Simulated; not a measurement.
Reactions of C2H7ISi (`CC([SiH3])I`).

Computed with an electronic-structure code on PBE0-D4/def2-TZVP structures; ΔE is electronic, products minus reactants. CCSD(T)/CBS is the MP2 limit (def2-TZVPP, def2-QZVPP) plus CCSD(T) − MP2 in def2-TZVPP, frozen cores. This one scheme is used for every species. Double bonds are as drawn, so ΔE can hold a change between cis and trans. Functionals use def2-TZVPP. Triplets are unrestricted, without spin–orbit coupling. def2 core potentials past Kr. For I, Sb outer-core shells are correlated without core-valence functions, which leaves a few kJ/mol of doubt a bond. Each species was taken in one conformer, which may not be the lowest.

| reaction | CCSD(T)/CBS(def2) (kJ/mol) |
| --- | --- |
| `CC([SiH3])I` + H₂ → `CCI` + SiH₄ | ? |
| `CC([SiH3])I` → `CC[SiH2]I` | ? |
| `CC([SiH3])I` → `[SiH3]CI` + `[CH2]` (triplet) | 438 |
| `CC([SiH3])I` + `[F][Sb]([SiH3])[Cl]` → `[SiH3][Sb]([SiH3])[Cl]` + `CC(F)I` | 79 |
| `CC([SiH3])I` + `C=C[SiH2]N` → `C=C[SiH2]N[SiH3]` + `CCI` | -62 |
| `CC([SiH3])I` + `N/C=C\F` → `N/C=C/[SiH3]` + `CC(F)I` | ? |
| `CC([SiH3])I` + `CC1N[SiH2]1` → `CC1[SiH2]N1[SiH3]` + `CCI` | -72 |
| `CC([SiH3])I` + H–F → `CC(F)I` + SiH₄ | 81 |
| `CC([SiH3])I` + `C#CS` → `C#CSC` + `[SiH3]CI` | 0 |
| `CC([SiH3])I` → `C[SiH](C)I` | -185 |

Q: Fill in the missing values. (Estimate.)

A: The calculation gave: `CC([SiH3])I` + H₂ → `CCI` + SiH₄: -24.5 kJ/mol; `CC([SiH3])I` → `CC[SiH2]I`: -125.3 kJ/mol; `CC([SiH3])I` + `N/C=C\F` → `N/C=C/[SiH3]` + `CC(F)I`: -15.8 kJ/mol.

Largest T1 diagnostic: 0.014, for `[F][Sb]([SiH3])[Cl]`.

Wall-clock times of runs on species here (2 to 14 atoms): PBE0-D4/def2-TZVPP single point (20 runs), 0.05 to 6.5 s each; PBE0-D4/def2-TZVP relaxation (20 runs), 0.15 to 64 s each; MP2/def2-QZVPP single point (15 runs), 8 to 51 s each; CCSD(T)/def2-TZVPP single point (20 runs), 0.1 s to 11 min each. They ran on 2 to 4 threads of various AMD EPYC, Arm Neoverse and Intel Xeon processors (where recorded). Some hosts were shared with other jobs. The program was a development build.
